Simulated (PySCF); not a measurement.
## Correlation energy of V (vanadium, neutral)

[Ar] 3d5, high-spin 6S determinant (an excited configuration). All numbers are calculated (PySCF 2.14, scalar relativity by spin-free X2C-1e, in x2c-TZVPPall (6s5p4d2f1g, 64 functions)). Frozen: [Ne]; 13 electrons correlated.

| level | correlation energy (mhartree) |
| --- | --- |
| CCSD | -403.06 |
| (T) | -13.94 |
| CCSD(T) | -417.00 |

Diagnostics: T1 = 0.019, D1 = 0.0421, largest double amplitude 0.039.

Task: Is a single reference adequate?

Result: Yes: T1 lies below 0.03 and no double amplitude reaches 0.07.

This basis was not built for core-valence correlation, so the inner-shell part is incomplete.
